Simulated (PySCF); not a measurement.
## Rn³⁺ (radon, charge +3) across methods

[Xe] 4f14 5d10 6s2 6p3, high-spin 4S determinant. All numbers are calculated (PySCF 2.14, scalar relativity by spin-free X2C-1e, in x2c-TZVPPall (11s7p6d3f, 83 functions)).

| method | E (hartree) | mean ε 6s α (eV) | mean ε 6s β (eV) | mean ε 6p α (eV) | Σ⟨r²⟩ (bohr²) | ⟨S²⟩ |
| --- | --- | --- | --- | --- | --- | --- |
| LDA | -23546.62 | -51.926 | -50.007 | -35.866 | 48.44 | 3.751 |
| r2SCAN | -23560.34 | -52.635 | -49.355 | -36.276 | 48.46 | 3.752 |
| UHF | -23553.94899 | -60.361 | -52.516 | -40.727 | 48.80 | 3.753 |
| PBE | -23560.50 | -51.699 | -49.427 | -35.731 | 48.49 | 3.751 |
| TPSSh | -23559.45 | -52.792 | -49.692 | -36.397 | 48.51 | 3.751 |
| revPBE | -23561.12 | -51.663 | -49.258 | -35.707 | 48.46 | 3.751 |
| HSE06 | -23559.87 | -53.629 | -50.195 | -36.732 | 48.52 | 3.751 |
| PBE0 | -23560.15 | -54.158 | -50.573 | -37.208 | 48.47 | 3.751 |

Spin-orbit coupling, which splits the p, d and f shells strongly at this Z, is absent. Spin-orbit coupling is strong in this species (close to jj coupling), so the high-spin LS determinant is a model state, not a physical level.
